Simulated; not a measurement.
`COc1ccc(-c2sc(-c3sc(-c4sc(-c5sc(-c6sc(-c7sc(-c8ccc(C(F)=C(F)F)cc8)c8c7OCCO8)c7c6OCCO7)c6c5OCCO6)c5c4OCCO5)c4c3OCCO4)c3c2OCCO3)cc1` with charge -1. The state is a doublet with charge -1. Geometry r2SCAN-D4/def2-SVP, that of the neutral singlet; atoms count from 1.

Cartesian coordinates in Å:
```
C 0.290 -15.063 -5.318
O 1.243 -14.429 -6.140
C 1.614 -13.162 -5.827
C 2.563 -12.564 -6.675
C 3.007 -11.270 -6.442
C 2.524 -10.516 -5.344
C 2.977 -9.155 -5.093
S 2.169 -8.141 -3.919
C 3.226 -6.777 -4.204
C 3.034 -5.534 -3.516
S 1.424 -4.978 -3.102
C 2.028 -3.516 -2.342
C 1.171 -2.553 -1.731
S 1.773 -1.076 -0.994
C 0.157 -0.543 -0.549
C -0.086 0.682 0.138
S -1.702 1.213 0.581
C -1.103 2.697 1.307
C -1.960 3.659 1.920
S -1.359 5.136 2.650
C -2.961 5.647 3.146
C -3.152 6.879 3.853
S -1.966 7.458 4.998
C -2.868 8.914 5.362
C -2.347 9.901 6.289
C -3.142 10.974 6.759
C -2.635 11.918 7.643
C -1.304 11.838 8.108
C -0.711 12.793 9.032
F 0.555 12.531 9.419
C -1.237 13.919 9.556
F -2.452 14.368 9.305
F -0.587 14.705 10.388
C -0.509 10.766 7.650
C -1.018 9.827 6.765
C -4.054 8.909 4.630
C -4.208 7.779 3.778
O -5.258 7.641 2.928
C -6.352 8.473 3.289
C -5.873 9.885 3.560
O -4.980 9.907 4.671
C -3.907 4.707 2.751
C -3.345 3.606 2.055
O -4.094 2.571 1.586
C -5.384 2.520 2.190
C -6.006 3.903 2.231
O -5.231 4.781 3.040
C 0.284 2.749 1.197
C 0.850 1.629 0.548
O 2.188 1.498 0.342
C 2.879 2.734 0.507
C 2.414 3.441 1.766
O 1.033 3.782 1.668
C -0.779 -1.488 -0.962
C -0.216 -2.603 -1.621
O -0.967 -3.629 -2.105
C -2.348 -3.286 -2.197
C -2.810 -2.591 -0.930
O -2.118 -1.357 -0.754
C 3.416 -3.482 -2.444
C 3.983 -4.613 -3.088
O 5.325 -4.783 -3.203
C 6.035 -3.564 -3.023
C 5.539 -2.832 -1.790
O 4.170 -2.466 -1.942
C 4.166 -7.111 -5.170
C 4.033 -8.447 -5.655
O 4.878 -8.952 -6.600
C 6.053 -8.162 -6.758
C 5.689 -6.696 -6.862
O 5.093 -6.243 -5.653
C 1.575 -11.134 -4.505
C 1.119 -12.433 -4.734
H 0.130 -16.063 -5.742
H 0.650 -15.165 -4.278
H -0.672 -14.517 -5.309
H 2.935 -13.143 -7.524
H 3.736 -10.823 -7.119
H -4.177 11.058 6.426
H -3.289 12.723 7.980
H 0.523 10.681 7.996
H -0.365 9.018 6.422
H -7.057 8.454 2.445
H -6.855 8.065 4.187
H -5.362 10.286 2.664
H -6.712 10.547 3.820
H -5.990 1.833 1.582
H -5.298 2.116 3.217
H -6.084 4.312 1.205
H -7.010 3.866 2.679
H 2.703 3.380 -0.374
H 3.950 2.491 0.567
H 2.961 4.384 1.913
H 2.574 2.789 2.646
H -2.510 -2.625 -3.069
H -2.896 -4.226 -2.352
H -3.880 -2.347 -0.984
H -2.631 -3.246 -0.056
H 5.911 -2.922 -3.916
H 7.097 -3.829 -2.918
H 6.099 -1.898 -1.633
H 5.655 -3.477 -0.898
H 6.547 -8.515 -7.675
H 6.731 -8.322 -5.898
H 6.584 -6.077 -7.023
H 4.991 -6.543 -7.708
H 1.185 -10.592 -3.638
H 0.384 -12.865 -4.052
```

Single mean-field runs in def2-SVP are fitted with def2-universal-jkfit.

Question: Estimate the Mulliken populations of the heavy atoms from the PBE0/def2-SVP orbitals of the program.

Answer: 
| atom | charge (e) | spin (α − β) |
| --- | --- | --- |
| C1 | 0.11 | 0.00 |
| O2 | -0.35 | 0.00 |
| C3 | 0.20 | 0.03 |
| C4 | -0.05 | -0.01 |
| C5 | -0.03 | 0.02 |
| C6 | 0.06 | -0.01 |
| C7 | -0.16 | 0.06 |
| S8 | 0.10 | 0.02 |
| C9 | -0.18 | -0.02 |
| C10 | -0.21 | 0.07 |
| S11 | 0.14 | 0.03 |
| C12 | -0.14 | -0.01 |
| C13 | -0.15 | 0.06 |
| S14 | 0.16 | 0.04 |
| C15 | -0.15 | 0.01 |
| C16 | -0.15 | 0.05 |
| S17 | 0.16 | 0.04 |
| C18 | -0.15 | 0.03 |
| C19 | -0.14 | 0.03 |
| S20 | 0.14 | 0.04 |
| C21 | -0.20 | 0.05 |
| C22 | -0.18 | 0.02 |
| S23 | 0.10 | 0.03 |
| C24 | -0.16 | 0.05 |
| C25 | 0.07 | 0.01 |
| C26 | -0.04 | 0.03 |
| C27 | -0.03 | -0.02 |
| C28 | -0.05 | 0.08 |
| C29 | 0.18 | -0.04 |
| F30 | -0.22 | 0.00 |
| C31 | 0.29 | 0.07 |
| F32 | -0.17 | 0.00 |
| F33 | -0.17 | 0.00 |
| C34 | -0.03 | -0.03 |
| C35 | -0.07 | 0.05 |
| C36 | 0.13 | 0.00 |
| C37 | 0.19 | 0.03 |
| O38 | -0.34 | 0.00 |
| C39 | 0.14 | 0.00 |
| C40 | 0.15 | 0.00 |
| O41 | -0.36 | 0.00 |
| C42 | 0.21 | 0.01 |
| C43 | 0.10 | 0.03 |
| O44 | -0.36 | 0.00 |
| C45 | 0.15 | 0.00 |
| C46 | 0.14 | 0.00 |
| O47 | -0.34 | 0.00 |
| C48 | 0.13 | 0.02 |
| C49 | 0.13 | 0.01 |
| O50 | -0.36 | 0.00 |
| C51 | 0.14 | 0.00 |
| C52 | 0.14 | 0.00 |
| O53 | -0.36 | 0.00 |
| C54 | 0.13 | 0.03 |
| C55 | 0.14 | -0.01 |
| O56 | -0.36 | 0.00 |
| C57 | 0.14 | 0.00 |
| C58 | 0.14 | 0.00 |
| O59 | -0.36 | 0.00 |
| C60 | 0.10 | 0.05 |
| C61 | 0.21 | -0.02 |
| O62 | -0.34 | 0.00 |
| C63 | 0.14 | 0.00 |
| C64 | 0.15 | 0.00 |
| O65 | -0.36 | 0.01 |
| C66 | 0.20 | 0.04 |
| C67 | 0.13 | -0.02 |
| O68 | -0.36 | 0.00 |
| C69 | 0.14 | 0.00 |
| C70 | 0.14 | 0.00 |
| O71 | -0.34 | 0.00 |
| C72 | -0.07 | 0.03 |
| C73 | -0.11 | -0.02 |
Mulliken values depend strongly on the basis.

Question: Where does the spin sit?

Answer: Summed by element: C 0.78, O 0.02, S 0.20, F 0.01, H -0.01, of 1 unpaired in all. Largest on single atoms: C28 0.08, C10 0.07, C31 0.07.

Question: And the Mayer bond orders between heavy atoms (over 0.3, the first 40 of 86)?

Answer: C1–O2 0.96 (1.41 Å); O2–C3 1.09 (1.36 Å); C3–C4 1.34 (1.41 Å); C3–C73 1.31 (1.40 Å); C4–C5 1.42 (1.39 Å); C5–C6 1.33 (1.42 Å); C6–C7 1.13 (1.46 Å); C6–C72 1.33 (1.41 Å); C7–S8 1.08 (1.75 Å); C7–C67 1.48 (1.39 Å); S8–C9 1.10 (1.75 Å); C9–C10 1.14 (1.43 Å); C9–C66 1.48 (1.39 Å); C10–S11 1.06 (1.75 Å); C10–C61 1.46 (1.39 Å); S11–C12 1.08 (1.75 Å); C12–C13 1.28 (1.43 Å); C12–C60 1.41 (1.39 Å); C13–S14 1.05 (1.76 Å); C13–C55 1.40 (1.39 Å); S14–C15 1.06 (1.76 Å); C15–C16 1.30 (1.43 Å); C15–C54 1.39 (1.39 Å); C16–S17 1.05 (1.76 Å); C16–C49 1.39 (1.39 Å); S17–C18 1.05 (1.76 Å); C18–C19 1.29 (1.43 Å); C18–C48 1.39 (1.39 Å); C19–S20 1.07 (1.75 Å); C19–C43 1.40 (1.39 Å); S20–C21 1.06 (1.75 Å); C21–C22 1.16 (1.43 Å); C21–C42 1.44 (1.39 Å); C22–S23 1.09 (1.75 Å); C22–C37 1.46 (1.39 Å); S23–C24 1.06 (1.75 Å); C24–C25 1.18 (1.45 Å); C24–C36 1.44 (1.39 Å); C25–C26 1.30 (1.42 Å); C25–C35 1.27 (1.41 Å).
